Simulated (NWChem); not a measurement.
# CH7AlO2; SMILES of its parts CO.[OH][AlH2]

```xyz
11

Al    -0.5806    -1.0062    -0.0315
H     -1.2071    -1.4065    -1.4500
H     -1.4509    -1.2203     1.2970
O      1.1519    -1.1189     0.1020
H      1.6681    -1.6581    -0.4987
C      0.5276     1.8295    -0.0527
O     -0.6228     0.9867     0.0283
H      0.3725     2.6115    -0.8104
H      1.3589     1.1689    -0.3260
H      0.7419     2.2821     0.9263
H     -1.3335     1.3846     0.5442
```
Atoms are numbered in this order, from 1.

Results from NWChem. Geometry: optimised at PBE0/def2-SVP. Ions are spin-unrestricted doublets at the neutral geometry; other ion states weren't tried. Functional: LC-ωPBE (HJS hole) with def2-SVP; rows give the range parameter ω in 1/bohr.

At which range parameter does −ε(HOMO) equal the ΔSCF ionisation energy (optimal tuning)?

about 0.40 per bohr, by linear interpolation in these runs:
```csv
range parameter (1/bohr),"vertical ionisation energy, ΔSCF (eV)",−ε(HOMO) (eV),ΔSCF minus −ε(HOMO) (eV)
0.10,8.93,7.10,1.83
0.30,9.52,9.17,0.35
0.35,9.67,9.51,0.16
0.40,9.80,9.80,0.00
0.80,10.22,10.87,-0.65
```
